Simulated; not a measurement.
Values are calculated unless marked as measured or tabulated.
Question: Po II, configuration [Hg] 6p(up 1.5, down 1.5) (fractional occupations, a model configuration). Level of theory: scalar-relativistic Kohn-Sham, LDA (Slater exchange, Perdew-Wang correlation), spin-polarised, spherical densities, finite nucleus; Fermi nuclear charge, rms radius 5.5628 fm (a radial shooting solver on a logarithmic mesh with Libxc functionals). Some entries of the table are withheld. Estimate them.

| orbital | occ. | eigenvalue (Ry) | <r> (bohr) | r(max) (bohr) |
|---|---|---|---|---|
| 1s | 2 | -6846.194 | 0.01555 | 0.009489 |
| 2s | 2 | -1236.370 | (1) | 0.05530 |
| 2p | 6 | -1055.646 | 0.05969 | 0.04623 |
| 3s | 2 | -300.5337 | 0.1689 | 0.1560 |
| 3p | 6 | -249.0577 | 0.1712 | 0.1566 |
| 3d | 10 | -197.9370 | 0.1552 | 0.1275 |
| 4s | 2 | -70.31800 | 0.3704 | 0.3497 |
| 4p | 6 | -53.44221 | 0.3957 | 0.3698 |
| 4d | 10 | -34.35558 | (2) | 0.3749 |
| 4f | 14 | -13.38751 | 0.4290 | 0.3341 |
| 5s | 2 | -13.27290 | 0.8087 | 0.7523 |
| 5p | 6 | -8.44502 | 0.9202 | 0.8386 |
| 5d | 10 | -3.08063 | 1.173 | 0.9976 |
| 6s | 2 | -1.85857 | 2.012 | 1.772 |
| 6p | 3 | -0.97170 | 2.615 | 2.228 |

Answer: 
(1) 2s <r> (bohr): 0.06543
(2) 4d <r> (bohr): 0.4145

Run time: the run behind this took 0.23 s of wall time on one thread (processor not recorded).
